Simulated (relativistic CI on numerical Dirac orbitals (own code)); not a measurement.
Slater and spin-orbit integrals, Fm²⁷⁺

Calculated at this level of theory: Dirac-Coulomb-Breit CI, orbitals from a KLI potential per configuration, model QED (radiative potential, 1s self-energy scaled to tabulated hydrogen-like ionisation energies), unscaled Slater integrals (own radial code, finite nucleus).

Slater integrals F^k, G^k are unscaled and averaged over j, outside the closed core [Kr] 4d10 4f14; ζ comes from projecting the Hamiltonian with its Breit term on Σ l·s of the shell.

- 5s2.5p6.5d5: F^2(5d,5d) = 158660, F^4(5d,5d) = 109830, ζ(5d) = 59686 cm⁻¹; <r>(5d) = 0.6575, <r^2>(5d) = 0.4857 (bohr units).
- 5s2.5p6.5d4.5f: F^2(5d,5d) = 158700, F^4(5d,5d) = 109850, ζ(5d) = 59889, F^2(5d,5f) = 148790, F^4(5d,5f) = 101740, G^1(5d,5f) = 184300, G^3(5d,5f) = 118440, G^5(5d,5f) = 86648, ζ(5f) = 9666.2 cm⁻¹; <r>(5d) = 0.6572, <r^2>(5d) = 0.4853, <r>(5f) = 0.7159, <r^2>(5f) = 0.5808 (bohr units).
- 5s2.5p5.5d6: ζ(5p) = 592910, F^2(5d,5d) = 158750, F^4(5d,5d) = 109880, F^2(5p,5d) = 164060, G^1(5p,5d) = 202850, G^3(5p,5d) = 129720, ζ(5d) = 59939 cm⁻¹; <r>(5p) = 0.5986, <r^2>(5p) = 0.4015, <r>(5d) = 0.657, <r^2>(5d) = 0.4851 (bohr units).

**Question.** Give the Racah parameters of the d shell in 5s2.5p6.5d5.

**Answer.** B = F²/49 − 5F⁴/441 = 1993 cm⁻¹ and C = 35F⁴/441 = 8716 cm⁻¹.

Averages of the first 10 configurations, taken without configuration mixing, which lowers the lowest level and can move excited configurations by several eV; other configurations of the list can lie among them:

```
     Configuration  Parity  States  Average energy above the lowest level (eV)
       5s2.5p6.5d5    even     252                                        38.9
    5s2.5p6.5d4.5f     odd    2940                                       205.5
       5s2.5p5.5d6     odd    1260                                       218.8
    5s2.5p6.5d4.6p     odd    1260                                       282.1
 5s2.5p6.5d3.5f.6s     odd    3360                                       382.9
 5s2.5p6.5d3.6s.6p     odd    1440                                       459.8
   5s2.5p6.5d3.6s2    even     120                                       394.8
5s2.5p6.5d2.5f.6s2     odd     630                                       564.1
5s2.5p6.5d2.6s2.6p     odd     270                                       641.3
           5p6.5d7    even     120                                       728.2
```

The calculation behind this took 1.2 s of wall time on one thread of Arm Neoverse V2. The host was shared with other jobs, which can slow a run.
